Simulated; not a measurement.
Input (B3LYP-D3(BJ)/def2-TZVP):

Input:
```yaml
crystal:
  periodic: [false, false, false]
  atoms:
    - {symbol: C, position_ang: [-0.92786472, 0.04246002, 0.36385312]}
    - {symbol: C, position_ang: [0.56039619, -0.04567855, 0.08275262]}
    - {symbol: Cl, position_ang: [1.20024293, -1.57824921, 0.71781243]}
    - {symbol: Cl, position_ang: [1.41063057, 1.26536894, 0.93000896]}
    - {symbol: Cl, position_ang: [-1.62579134, -1.28305657, -0.68587554]}
    - {symbol: Cl, position_ang: [-1.41456699, 1.60035420, -0.46288018]}
    - {symbol: H, position_ang: [0.88749237, 0.00803511, -0.96548231]}
basis:
  gaussian:
    orbitals: def2-TZVP
hamiltonian:
  xc: b3lyp
  dispersion: d3bj
total_charge: -1
relax: {f_tol: 0.002, max_steps: 150}
```

Output:

```
Functional definition: B3LYP
integrals: 0.19 GiB planned
1456 factors; their error is unknown
mean field: 1.62 GiB planned
mean field evaluation 1: about -52183.2858 eV, gradient 2.3e1 eV
mean field evaluation 2: about -52182.4499 eV, gradient 2.9e1 eV
mean field evaluation 4: about -52184.4819 eV, gradient 1.6e0 eV
mean field evaluation 8: about -52184.4905 eV, gradient 4.4e-2 eV
mean field evaluation 16: about -52184.6015 eV, gradient 9.3e-5 eV
mean field -52184.60153936 eV, -1917.7487345783 hartree, gradient 3.1e-5 eV, S^2 0.000000; 0 other end points of the search recorded, 0 dependent functions left out
the calculation of the forces begins
reference -52184.60181138 eV, -1917.7487445746 hartree; 41, 41 occupied and 175, 175 virtual orbitals, 1456 factors
relax step   1: F+E_penalty+E_count = -52185.13335767 eV  Δ(F+E_penalty+E_count) = +0.000e0 eV  max|allowed force component| = 8.013e-1 eV/Å  Δτ_max = 0.0000 Å  (29 SCF iters, accepted)
these checks for a lower state are left out or cut short: starts, cluster_reference, orbital_swaps, neighbouring_geometries, increment
integrals: 0.19 GiB planned
1456 factors; their error is unknown
mean field: 1.62 GiB planned
mean field -52184.65497417 eV, -1917.7506982711 hartree, gradient 1.3e-5 eV, S^2 0.000000; 0 other end points of the search recorded, 0 dependent functions left out
the calculation of the forces begins
reference -52184.65524801 eV, -1917.7507083344 hartree; 41, 41 occupied and 175, 175 virtual orbitals, 1456 factors
relax step   2: F+E_penalty+E_count = -52185.17930212 eV  Δ(F+E_penalty+E_count) = -4.594e-2 eV  max|allowed force component| = 7.202e-1 eV/Å  Δτ_max = 0.0383 Å  (32 SCF iters, accepted)
these checks for a lower state are left out or cut short: starts, cluster_reference, orbital_swaps, neighbouring_geometries, increment
integrals: 0.19 GiB planned
1456 factors; their error is unknown
mean field: 1.61 GiB planned
mean field evaluation 32: about -52184.6795 eV, gradient 1.3e-5 eV
mean field -52184.67953146 eV, -1917.7516007351 hartree, gradient 1.3e-5 eV, S^2 0.000000; 0 other end points of the search recorded, 0 dependent functions left out
the calculation of the forces begins
reference -52184.67980575 eV, -1917.7516108147 hartree; 41, 41 occupied and 175, 175 virtual orbitals, 1456 factors
relax step   3: F+E_penalty+E_count = -52185.20281864 eV  Δ(F+E_penalty+E_count) = -2.352e-2 eV  max|allowed force component| = 3.897e-1 eV/Å  Δτ_max = 0.0155 Å  (33 SCF iters, accepted)
these checks for a lower state are left out or cut short: starts, cluster_reference, orbital_swaps, neighbouring_geometries, increment
integrals: 0.19 GiB planned
1456 factors; their error is unknown
mean field: 1.62 GiB planned
mean field -52184.69191051 eV, -1917.7520556568 hartree, gradient 1.5e-5 eV, S^2 0.000000; 0 other end points of the search recorded, 0 dependent functions left out
the calculation of the forces begins
reference -52184.69218572 eV, -1917.7520657705 hartree; 41, 41 occupied and 175, 175 virtual orbitals, 1456 factors
relax step   4: F+E_penalty+E_count = -52185.21377132 eV  Δ(F+E_penalty+E_count) = -1.095e-2 eV  max|allowed force component| = 5.225e-2 eV/Å  Δτ_max = 0.0212 Å  (34 SCF iters, accepted)
these checks for a lower state are left out or cut short: starts, cluster_reference, orbital_swaps, neighbouring_geometries, increment
integrals: 0.19 GiB planned
1456 factors; their error is unknown
mean field: 1.61 GiB planned
mean field -52184.69196263 eV, -1917.7520575722 hartree, gradient 1.3e-5 eV, S^2 0.000000; 0 other end points of the search recorded, 0 dependent functions left out
the calculation of the forces begins
reference -52184.69223776 eV, -1917.7520676828 hartree; 41, 41 occupied and 175, 175 virtual orbitals, 1456 factors
relax step   5: F+E_penalty+E_count = -52185.21402693 eV  Δ(F+E_penalty+E_count) = -2.556e-4 eV  max|allowed force component| = 1.286e-2 eV/Å  Δτ_max = 0.0040 Å  (36 SCF iters, accepted)
these checks for a lower state are left out or cut short: starts, cluster_reference, orbital_swaps, neighbouring_geometries, increment
integrals: 0.19 GiB planned
1456 factors; their error is unknown
mean field: 1.61 GiB planned
mean field -52184.69185041 eV, -1917.7520534481 hartree, gradient 1.3e-5 eV, S^2 0.000000; 0 other end points of the search recorded, 0 dependent functions left out
the calculation of the forces begins
reference -52184.69212551 eV, -1917.7520635576 hartree; 41, 41 occupied and 175, 175 virtual orbitals, 1456 factors
relax step   6: F+E_penalty+E_count = -52185.21403185 eV  Δ(F+E_penalty+E_count) = -4.919e-6 eV  max|allowed force component| = 1.721e-2 eV/Å  Δτ_max = 0.0024 Å  (37 SCF iters, accepted)
these checks for a lower state are left out or cut short: starts, cluster_reference, orbital_swaps, neighbouring_geometries, increment
integrals: 0.19 GiB planned
1456 factors; their error is unknown
mean field: 1.61 GiB planned
mean field -52184.69197571 eV, -1917.7520580526 hartree, gradient 1.3e-5 eV, S^2 0.000000; 0 other end points of the search recorded, 0 dependent functions left out
the calculation of the forces begins
reference -52184.69225083 eV, -1917.7520681633 hartree; 41, 41 occupied and 175, 175 virtual orbitals, 1456 factors
relax step   7: F+E_penalty+E_count = -52185.21405236 eV  Δ(F+E_penalty+E_count) = -2.051e-5 eV  max|allowed force component| = 2.718e-3 eV/Å  Δτ_max = 0.0017 Å  (37 SCF iters, accepted)
these checks for a lower state are left out or cut short: starts, cluster_reference, orbital_swaps, neighbouring_geometries, increment
integrals: 0.19 GiB planned
1456 factors; their error is unknown
mean field: 1.61 GiB planned
mean field evaluation 64: about -52184.6920 eV, gradient 1.3e-4 eV
mean field -52184.69197928 eV, -1917.7520581837 hartree, gradient 1.3e-5 eV, S^2 0.000000; 0 other end points of the search recorded, 0 dependent functions left out
the calculation of the forces begins
reference -52184.69225440 eV, -1917.7520682945 hartree; 41, 41 occupied and 175, 175 virtual orbitals, 1456 factors
relax step   8: F+E_penalty+E_count = -52185.21405260 eV  Δ(F+E_penalty+E_count) = -2.356e-7 eV  max|allowed force component| = 1.069e-3 eV/Å  Δτ_max = 0.0002 Å  (37 SCF iters, accepted)
integrals: 0.19 GiB planned
1456 factors; their error is unknown
mean field: 1.61 GiB planned
mean field -52184.69197928 eV, -1917.7520581837 hartree, gradient 1.3e-5 eV, S^2 0.000000; 1 other end points of the search recorded, 0 dependent functions left out
the calculation of the forces begins
reference -52184.69225440 eV, -1917.7520682945 hartree; 41, 41 occupied and 175, 175 virtual orbitals, 1456 factors
Total energy: -52185.21432772 eV, -1917.7712541351 hartree
Atom 0 at    -0.931256     0.041066     0.392610 Å, force    -0.000739     0.000007     0.000260 eV/Å
Atom 1 at     0.550640    -0.045568     0.091625 Å, force     0.001069    -0.000053    -0.000642 eV/Å
Atom 2 at     1.231502    -1.617118     0.714667 Å, force    -0.000100     0.000103    -0.000044 eV/Å
Atom 3 at     1.446863     1.298217     0.935719 Å, force    -0.000046    -0.000010     0.000028 eV/Å
Atom 4 at    -1.650262    -1.308164    -0.715102 Å, force    -0.000111    -0.000036    -0.000004 eV/Å
Atom 5 at    -1.433144     1.631648    -0.492012 Å, force    -0.000042     0.000013    -0.000033 eV/Å
Atom 6 at     0.876196     0.009153    -0.947317 Å, force    -0.000031    -0.000023     0.000434 eV/Å
Dipole moment:     0.598923    -0.032070    -0.160221 e Å
```

It need not be the lowest isomer of its formula. Whether it binds its extra electron was not tested at this geometry.
